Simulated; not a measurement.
Reaction (substitution at a C–N bond): `CC(C)(C)[N]=[Ta]([NH2])([NH2])[OH]` + `CCN` → `CCNC(C)(C)C` + `[NH]=[Ta]([NH2])([NH2])[OH]`

Gas-phase electronic energies from the program, PBE0-D4/def2-TZVP geometries. CCSD(T)/CBS adds triple-zeta CCSD(T) − MP2 to the extrapolated MP2 energy (def2 sets, frozen cores). Functionals use def2-TZVPP. B3LYP here is the variant with VWN-RPA as its local correlation; programs differ in this. HSE06 is defined as in plane-wave codes. def2 core potentials past Kr. For Ta outer-core shells are correlated without core-valence functions, which leaves a few kJ/mol of doubt a bond. One conformer a species, not always the lowest.

`CC(C)(C)[N]=[Ta]([NH2])([NH2])[OH]`:

Cartesian coordinates in Å:
```
C 0.301 1.457 -1.666
C 0.321 1.175 -0.163
C 1.741 1.345 0.376
C -0.624 2.137 0.556
N -0.104 -0.172 0.063
Ta -0.716 -1.796 0.403
N -1.109 -2.595 -1.384
N 0.766 -2.724 1.369
O -2.308 -1.827 1.485
H 0.968 0.768 -2.188
H -0.708 1.325 -2.062
H 0.626 2.480 -1.875
H 1.767 1.134 1.447
H 2.101 2.365 0.215
H 2.422 0.654 -0.127
H -0.320 3.176 0.399
H -0.624 1.936 1.630
H -1.644 2.015 0.183
H -0.915 -2.165 -2.275
H -1.489 -3.520 -1.527
H 1.683 -2.344 1.541
H 0.719 -3.672 1.714
H -2.853 -1.154 1.888
```

`CCN`:

Cartesian coordinates in Å:
```
C -0.018 -1.000 -0.387
C -0.333 0.484 -0.282
N 0.290 1.185 0.829
H -0.521 -1.456 -1.245
H -0.341 -1.533 0.512
H 1.058 -1.164 -0.504
H -1.415 0.626 -0.202
H -0.033 0.990 -1.205
H 1.299 1.104 0.775
H 0.014 0.765 1.709
```

`CCNC(C)(C)C`:

Cartesian coordinates in Å:
```
C 2.166 -0.709 -1.308
C 0.891 -1.317 -0.742
N 0.448 -0.742 0.516
C -0.608 0.271 0.500
C -1.932 -0.399 0.143
C -0.697 0.819 1.918
C -0.345 1.427 -0.471
H 2.473 -1.224 -2.223
H 2.043 0.351 -1.538
H 2.986 -0.804 -0.591
H 0.084 -1.228 -1.474
H 1.048 -2.394 -0.606
H 1.243 -0.396 1.038
H -1.917 -0.811 -0.869
H -2.138 -1.216 0.838
H -2.752 0.321 0.192
H 0.237 1.314 2.202
H -0.885 0.009 2.626
H -1.502 1.553 2.002
H -0.268 1.073 -1.502
H 0.585 1.944 -0.216
H -1.158 2.158 -0.435
```

`[NH]=[Ta]([NH2])([NH2])[OH]`:

```xyz
11

N    -0.199   -0.003    1.837
Ta    0.202    0.043    0.114
N    -0.919    1.491   -0.673
N    -0.264   -1.756   -0.607
O     2.047    0.407   -0.280
H    -0.325   -0.008    2.834
H    -1.619    2.019   -0.178
H    -0.901    1.766   -1.645
H    -0.133   -2.041   -1.567
H    -0.709   -2.494   -0.086
H     2.821    0.574    0.253
```

```json
{"level": "LDA (SPW92)", "ΔE (kJ/mol)": "20.7", "difference from CCSD(T)/CBS": "-11.1"}
{"level": "PBE-D4", "ΔE (kJ/mol)": "32.2", "difference from CCSD(T)/CBS": "0.4"}
{"level": "revPBE-D4", "ΔE (kJ/mol)": "31.1", "difference from CCSD(T)/CBS": "-0.7"}
{"level": "r2SCAN-D4", "ΔE (kJ/mol)": "29.8", "difference from CCSD(T)/CBS": "-2.0"}
{"level": "B97M-V", "ΔE (kJ/mol)": "29.2", "difference from CCSD(T)/CBS": "-2.6"}
{"level": "PBE0-D4", "ΔE (kJ/mol)": "30.7", "difference from CCSD(T)/CBS": "-1.1"}
{"level": "B3LYP-D4", "ΔE (kJ/mol)": "32.8", "difference from CCSD(T)/CBS": "1.0"}
{"level": "r2SCANh-D4", "ΔE (kJ/mol)": "29.4", "difference from CCSD(T)/CBS": "-2.4"}
{"level": "r2SCAN0-D4", "ΔE (kJ/mol)": "28.6", "difference from CCSD(T)/CBS": "-3.2"}
{"level": "HSE06-D4", "ΔE (kJ/mol)": "31.5", "difference from CCSD(T)/CBS": "-0.3"}
{"level": "BHLYP-D4", "ΔE (kJ/mol)": "32.0", "difference from CCSD(T)/CBS": "0.2"}
{"level": "CAM-B3LYP-D4", "ΔE (kJ/mol)": "28.3", "difference from CCSD(T)/CBS": "-3.5"}
{"level": "ωB97X-V", "ΔE (kJ/mol)": "25.5", "difference from CCSD(T)/CBS": "-6.3"}
{"level": "ωB97M-V", "ΔE (kJ/mol)": "24.4", "difference from CCSD(T)/CBS": "-7.4"}
{"level": "PBE-QIDH", "ΔE (kJ/mol)": "34.6", "difference from CCSD(T)/CBS": "2.8"}
{"level": "PBE", "ΔE (kJ/mol)": "32.8", "difference from CCSD(T)/CBS": "1.0"}
{"level": "revPBE", "ΔE (kJ/mol)": "38.7", "difference from CCSD(T)/CBS": "6.9"}
{"level": "BLYP", "ΔE (kJ/mol)": "36.6", "difference from CCSD(T)/CBS": "4.8"}
{"level": "r2SCAN", "ΔE (kJ/mol)": "29.5", "difference from CCSD(T)/CBS": "-2.3"}
{"level": "PBE0", "ΔE (kJ/mol)": "30.8", "difference from CCSD(T)/CBS": "-1.0"}
{"level": "r2SCANh", "ΔE (kJ/mol)": "29.0", "difference from CCSD(T)/CBS": "-2.8"}
{"level": "r2SCAN0", "ΔE (kJ/mol)": "28.1", "difference from CCSD(T)/CBS": "-3.7"}
{"level": "HSE06", "ΔE (kJ/mol)": "31.2", "difference from CCSD(T)/CBS": "-0.6"}
{"level": "BHLYP", "ΔE (kJ/mol)": "30.1", "difference from CCSD(T)/CBS": "-1.7"}
{"level": "CAM-B3LYP", "ΔE (kJ/mol)": "27.8", "difference from CCSD(T)/CBS": "-4.0"}
{"level": "LC-ωPBE", "ΔE (kJ/mol)": "25.2", "difference from CCSD(T)/CBS": "-6.6"}
{"level": "HF/def2-SVP", "ΔE (kJ/mol)": "30.9", "difference from CCSD(T)/CBS": "-0.9"}
{"level": "MP2/def2-SVP", "ΔE (kJ/mol)": "45.2", "difference from CCSD(T)/CBS": "13.4"}
{"level": "CCSD/def2-SVP", "ΔE (kJ/mol)": "34.8", "difference from CCSD(T)/CBS": "3.0"}
{"level": "CCSD(T)/def2-SVP", "ΔE (kJ/mol)": "36.3", "difference from CCSD(T)/CBS": "4.5"}
{"level": "HF/def2-TZVPP", "ΔE (kJ/mol)": "32.1", "difference from CCSD(T)/CBS": "0.3"}
{"level": "SCS-MP2/def2-TZVPP", "ΔE (kJ/mol)": "42.4", "difference from CCSD(T)/CBS": "10.6"}
{"level": "CCSD/def2-TZVPP", "ΔE (kJ/mol)": "32.3", "difference from CCSD(T)/CBS": "0.5"}
{"level": "CCSD(T)/def2-TZVPP", "ΔE (kJ/mol)": "33.7", "difference from CCSD(T)/CBS": "1.9"}
{"level": "HF/def2-QZVPP", "ΔE (kJ/mol)": "31.8", "difference from CCSD(T)/CBS": "0.0"}
{"level": "MP2/def2-QZVPP", "ΔE (kJ/mol)": "43.0", "difference from CCSD(T)/CBS": "11.2"}
{"level": "SCS-MP2/def2-QZVPP", "ΔE (kJ/mol)": "41.2", "difference from CCSD(T)/CBS": "9.4"}
{"level": "HF/CBS(def2)", "ΔE (kJ/mol)": "31.7", "difference from CCSD(T)/CBS": "-0.1"}
{"level": "MP2/CBS(def2)", "ΔE (kJ/mol)": "42.3", "difference from CCSD(T)/CBS": "10.5"}
{"level": "CCSD/CBS(def2)", "ΔE (kJ/mol)": "30.4", "difference from CCSD(T)/CBS": "-1.4"}
{"level": "CCSD(T)/CBS", "ΔE (kJ/mol)": "31.8", "difference from CCSD(T)/CBS": "0"}
```

Largest T1 diagnostic among the species: 0.018.

From BLYP to BHLYP (50 % exact exchange), in def2-TZVPP and without D4, ΔE moves by −6.5 kJ/mol. At CCSD(T), def2-SVP lies +4.5 kJ/mol from the extrapolated value and def2-TZVPP +1.9 kJ/mol.

CCSD(T)/CBS has its own doubt, a few kJ/mol and more with outer-core shells, so smaller differences from it don't rank the levels.

Wall-clock times of runs on species here (10 to 23 atoms): revPBE-D4/def2-TZVPP single point (4 runs), 0.9 to 3.6 s each on 2 to 6 threads, plus one NVIDIA H100 GPU for 2 of the runs; CAM-B3LYP-D4/def2-TZVPP single point (4 runs), 1.4 to 6 s each on 2 to 6 threads, plus one NVIDIA H100 GPU for 2 of the runs; LC-wPBE/def2-TZVPP single point (2 runs), 2.2 to 3.7 s each on one NVIDIA H100 GPU, with 3 to 6 threads; CCSD(T)/def2-SVP single point (4 runs), 1.2 to 26 s each on 2 to 6 threads, plus one NVIDIA H100 GPU for 2 of the runs; HSE06-D4/def2-TZVPP single point, 6 s on 4 threads; PBE0-D4/def2-TZVP vibrational analysis (2 runs), 47 s to 4.7 min each on 2 to 4 threads. The processor wasn't recorded. Some GPUs were shared with other jobs. The program was a development build.
